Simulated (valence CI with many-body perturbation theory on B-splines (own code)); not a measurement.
**Level structure of Mt LXXVIII**

Calculated by valence CI with perturbative core correlation (CI+MBPT): four valence electrons over a frozen Dirac-Fock core [Ar] 3d10, a basis of 11 s, 11 p, 10 d, 8 f, 5 g, 2 h functions for each j, with the one-electron correlation potential Σ1, the two-electron term Σ2, the three-electron term Σ3, Breit, model QED; selected CI, second order for the rest, scaled by the run's own slope (own B-spline code, finite nucleus).

The last digits are not significant, and no measured levels were compared; by estimate large intervals hold to a few tenths of a per cent, small ones and those within an open d or f shell to about a per cent. Among the levels kept, up to 590 cm⁻¹ of a level comes from second order outside the variational space, and about a tenth of that is noise between levels of different J, which matters for small intervals.

Levels 46 to 90 of 172, with energies above the lowest level, (4s^2 4p1/2^2) J=0. "Leading %" is the weight of the configuration and term that name the level; weights of strongly mixed levels are sums over their largest components and can fall short. In the jj column 3d3/2^4 stands for four electrons in 3d with j = 3/2.

| No. | Configuration | Term | J | E (× 10³ cm⁻¹) | Leading % | g | Second component | Leading jj |
| --- | --- | --- | --- | --- | --- | --- | --- | --- |
| 46 | 4s 4p2 4d | 1F | 3 | 17084 | 26 | 1.085 | 22 % 4s 4p2 4d 3G | 4s 4p1/2 4p3/2 4d3/2 (99 %) |
| 47 | 4s 4p2 4d | 3D | 1 | 17098 | 24 | 1.152 | 14 % 4s 4p2 4d 3P | 4s 4p1/2 4p3/2 4d3/2 (99 %) |
| 48 | 4s 4p2 4d | 3D | 2 | 17121 | 31 | 1.336 | 17 % 4s 4p2 4d 5P | 4s 4p1/2 4p3/2 4d3/2 (95 %) |
| 49 | 4s 4p2 4d | 3D | 1 | 17130 | 36 | 1.269 | 22 % 4s 4p2 4d 5P | 4s 4p1/2 4p3/2 4d3/2 (99 %) |
| 50 | 4s 4p2 4d | 3F | 3 | 17131 | 25 | 1.104 | 24 % 4s 4p2 4d 3G | 4s 4p1/2 4p3/2 4d3/2 (99 %) |
| 51 | 4s 4p2 4d | 3D | 1 | 17313 | 36 | 1.003 | 26 % 4s 4p2 4d 1P | 4s 4p1/2 4p3/2 4d3/2 (99 %) |
| 52 | 4s 4p2 4d | 3F | 2 | 17330 | 30 | 0.997 | 18 % 4s 4p2 4d 1D | 4s 4p1/2 4p3/2 4d3/2 (91 %) |
| 53 | 4s 4p2 4d | 3P | 0 | 17349 | 68 |  | 16 % 4s 4p2 4d 1S | 4s 4p1/2 4p3/2 4d3/2 (84 %) |
| 54 | 4s2 4d2 | 3F | 2 | 17913 | 62 | 0.793 | 24 % 4s2 4d2 1D | 4s^2 4d3/2^2 (90 %) |
| 55 | 4s 4p2 4d | 5D | 4 | 17958 | 46 | 1.377 | 34 % 4s 4p2 4d 5F | 4s 4p1/2 4p3/2 4d5/2 (100 %) |
| 56 | 4s2 4d2 | 3P | 0 | 18045 | 57 |  | 33 % 4s2 4d2 1S | 4s^2 4d3/2^2 (90 %) |
| 57 | 4s 4p2 4d | 3G | 5 | 18104 | 64 | 1.256 | 35 % 4s 4p2 4d 5F | 4s 4p1/2 4p3/2 4d5/2 (99 %) |
| 58 | 4s 4p2 4d | 3P | 2 | 18110 | 35 | 1.368 | 17 % 4s 4p2 4d 5P | 4s 4p1/2 4p3/2 4d5/2 (98 %) |
| 59 | 4s 4p2 4d | 3F | 3 | 18186 | 40 | 1.292 | 28 % 4s 4p2 4d 5P | 4s 4p1/2 4p3/2 4d5/2 (98 %) |
| 60 | 4s 4p2 4d | 3D | 3 | 18244 | 62 | 1.290 | 10 % 4s 4p2 4d 5D | 4s 4p1/2 4p3/2 4d5/2 (98 %) |
| 61 | 4s 4p2 4d | 3P | 1 | 18261 | 33 | 1.158 | 29 % 4s 4p2 4d 3D | 4s 4p1/2 4p3/2 4d5/2 (98 %) |
| 62 | 4s 4p2 4d | 3F | 4 | 18280 | 39 | 1.155 | 37 % 4s 4p2 4d 1G | 4s 4p1/2 4p3/2 4d5/2 (96 %) |
| 63 | 4s 4p2 4d | 1D | 2 | 18296 | 34 | 1.092 | 16 % 4s 4p2 4d 3F | 4s 4p1/2 4p3/2 4d5/2 (97 %) |
| 64 | 4s 4p2 4d | 3D | 3 | 18337 | 42 | 1.233 | 25 % 4s 4p2 4d 3F | 4s 4p1/2 4p3/2 4d5/2 (98 %) |
| 65 | 4s 4p2 4d | 3F | 4 | 18364 | 59 | 1.177 | 24 % 4s 4p2 4d 3G | 4s 4p1/2 4p3/2 4d5/2 (95 %) |
| 66 | 4s 4p2 4d | 3D | 1 | 18379 | 37 | 0.946 | 24 % 4s 4p2 4d 1P | 4s 4p1/2 4p3/2 4d5/2 (97 %) |
| 67 | 4s 4p2 4d | 3S | 1 | 18465 | 29 | 1.307 | 17 % 4s 4p2 4d 3D | 4s 4p1/2 4p3/2 4d5/2 (97 %) |
| 68 | 4s 4p2 4d | 3P | 0 | 18468 | 52 |  | 41 % 4s 4p2 4d 1S | 4s 4p1/2 4p3/2 4d5/2 (96 %) |
| 69 | 4s 4p2 4d | 3D | 2 | 18483 | 39 | 1.160 | 26 % 4s 4p2 4d 1D | 4s 4p1/2 4p3/2 4d5/2 (95 %) |
| 70 | 4s 4p2 4d | 1F | 3 | 18497 | 45 | 1.064 | 26 % 4s 4p2 4d 3F | 4s 4p1/2 4p3/2 4d5/2 (95 %) |
| 71 | 4s 4p2 4d | 3P | 2 | 18520 | 43 | 1.181 | 17 % 4s 4p2 4d 3F | 4s 4p1/2 4p3/2 4d5/2 (96 %) |
| 72 | 4p3 4d | 3D° | 2 | 18688 | 29 | 1.027 | 18 % 4p3 4d 3F° | 4p1/2^2 4p3/2 4d3/2 (92 %) |
| 73 | 4p3 4d | 3P° | 0 | 18739 | 61 |  | 22 % 4p3 4d 5D° | 4p1/2^2 4p3/2 4d3/2 (93 %) |
| 74 | 4p3 4d | 3D° | 1 | 18776 | 35 | 1.070 | 27 % 4p3 4d 3P° | 4p1/2^2 4p3/2 4d3/2 (96 %) |
| 75 | 4p3 4d | 3F° | 3 | 18787 | 27 | 1.063 | 22 % 4p3 4d 3G° | 4p1/2^2 4p3/2 4d3/2 (97 %) |
| 76 | 4s2 4d2 | 3F | 3 | 19006 | 51 | 1.032 | 22 % 4s2 4p 4f 3F | 4s^2 4d3/2 4d5/2 (51 %) |
| 77 | 4s2 4d2 | 1G | 4 | 19023 | 40 | 1.034 | 25 % 4s2 4p 4f 3G | 4s^2 4d3/2 4d5/2 (49 %) |
| 78 | 4s2 4d2 | 3P | 2 | 19083 | 25 | 1.027 | 22 % 4s2 4p 4f 3F | 4s^2 4d3/2 4d5/2 (52 %) |
| 79 | 4s 4p 4d2 | 5G° | 2 | 19121 | 52 | 0.540 | 34 % 4s 4p 4d2 3F° | 4s 4p1/2 4d3/2^2 (96 %) |
| 80 | 4s2 4d2 | 3P | 1 | 19150 | 88 | 1.417 | 7 % 4s2 4p 4f 3D | 4s^2 4d3/2 4d5/2 (88 %) |
| 81 | 4s2 4d2 | 3F | 3 | 19153 | 42 | 1.018 | 24 % 4s2 4p 4f 3F | 4s^2 4p3/2 4f5/2 (53 %) |
| 82 | 4s2 4p 4f | 3D | 1 | 19177 | 92 | 0.557 | 6 % 4s2 4d2 3P | 4s^2 4p3/2 4f5/2 (92 %) |
| 83 | 4s2 4p 4f | 3D | 2 | 19179 | 27 | 1.023 | 26 % 4s2 4p 4f 3F | 4s^2 4p3/2 4f5/2 (56 %) |
| 84 | 4s 4p 4d2 | 3G° | 3 | 19256 | 25 | 0.975 | 22 % 4s 4p 4d2 5G° | 4s 4p1/2 4d3/2^2 (97 %) |
| 85 | 4s2 4p 4f | 3G | 4 | 19281 | 32 | 1.067 | 31 % 4s2 4d2 1G | 4s^2 4p3/2 4f5/2 (49 %) |
| 86 | 4s 4p 4d2 | 3P° | 0 | 19392 | 50 |  | 40 % 4s 4p 4d2 5D° | 4s 4p1/2 4d3/2^2 (94 %) |
| 87 | 4s 4p 4d2 | 3D° | 1 | 19470 | 28 | 0.950 | 16 % 4s 4p 4d2 5F° | 4s 4p1/2 4d3/2^2 (99 %) |
| 88 | 4s 4p 4d2 | 3D° | 1 | 19486 | 31 | 0.904 | 19 % 4s 4p 4d2 5F° | 4s 4p1/2 4d3/2^2 (96 %) |
| 89 | 4s2 4p 4f | 3G | 5 | 19500 | 99 | 1.189 |  | 4s^2 4p3/2 4f7/2 (99 %) |
| 90 | 4s2 4p 4f | 3D | 3 | 19504 | 42 | 1.142 | 38 % 4s2 4p 4f 1F | 4s^2 4p3/2 4f7/2 (98 %) |

Where two levels of one J and parity lie close, their mixing, g and order are uncertain.

The calculation behind this took 2.8 min on one thread of AMD EPYC 7R43 (Zen 3). The host was shared, so the time is rough.
